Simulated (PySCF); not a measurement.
Calculation: PBE-D3(BJ)/def2-TZVP // BP86-D3(BJ)/def2-SVP (PySCF). Isolated molecules, 0 K electronic values unless said otherwise. 

Reference species: [Mo(F)6] (neutral, multiplicity 1).

```json
{
  "mean_distance_from_the_central_atom_to_its_bonded_neighbours": "1.843 Å",
  "coordination_number": "6",
  "HOMO": "-10.68 eV"
}
```

Changed species: [Mo(F)(CH3)5] (5 of 6 F replaced by CH3; the reference has 0 of 6 F replaced by CH3).

Predict the effect on the mean distance from the central atom to its bonded neighbours, coordination number and HOMO.

the mean distance from the central atom to its bonded neighbours rises by 0.269 Å, to 2.112 Å; the coordination number is nearly the same; the HOMO rises by 4.41 eV, to -6.27 eV.
